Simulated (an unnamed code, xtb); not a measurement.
**Ligand exchange: C2H8BN + SiH2(OH)(SiH3) → BH(CH3)(NH2) + SiH(CH3)(OH)(SiH3)**

Species: C2H8BN `CBNC`, singlet; SiH2(OH)(SiH3) (disilanol), singlet; BH(CH3)(NH2), singlet; SiH(CH3)(OH)(SiH3), singlet. The partners trade CH3 for H: N–CH3 and Si–H bonds give way to N–H and Si–CH3.

Shapes, held fixed at every level: PBE0-D4/def2-TZVP. Flexible molecules stand in one conformer, not always the lowest. Programs: unnamed code, xtb 6.7.1. The zero-point and thermal change to 298 K, harmonic and unscaled (PBE0-D4/def2-TZVP), is +2.0 kJ/mol.

```tsv
level	kind	ΔH(298 K) (kJ/mol)	less CCSD(T)/CBS estimate	core time (sum over the molecules)
GFN1-xTB	semi-empirical	-27.9	+49.8	–
r2SCAN-D4/def2-TZVPP	meta-GGA	-79.3	-1.6	43 s
r2SCAN0-D4/def2-TZVPP	global hybrid	-79.9	-2.2	46 s
wB97M-V/def2-TZVPP	range-separated hybrid	-79.2	-1.5	1.7 min
wB97X-V/def2-TZVPP	range-separated hybrid	-74.7	+3.0	76 s
B2PLYP/def2-TZVPP	double hybrid	-74.9	+2.8	51 s
CCSD(T)/def2-SVP	coupled cluster or CI	-59.5	+18.2	30 s
CCSD/def2-TZVPP	coupled cluster or CI	-75.0	+2.7	–
CCSD(T)/CBS estimate	coupled cluster or CI	-77.7	0.0	19 min
```

The highest level, CCSD(T)/CBS estimate, gives ΔH(298 K) = -77.7 kJ/mol; the levels span -79.9 to -27.9. The column of differences is taken from that level and isn't an error. No measured value is set beside it here. The CBS estimate extrapolates MP2 from def2-TZVPP and def2-QZVPP and adds CCSD(T) − MP2 in the triple-zeta set, cores frozen. Core time is wall time times threads, on shared x86 and Arm servers, and rough.

Cost: 41 of the runs behind this needed 1 to 4 threads of various AMD EPYC and Intel Xeon processors (where recorded), plus one NVIDIA H100 GPU for one of the runs. Some hosts and some GPUs were shared, so the times are rough. The unnamed code was a development build.
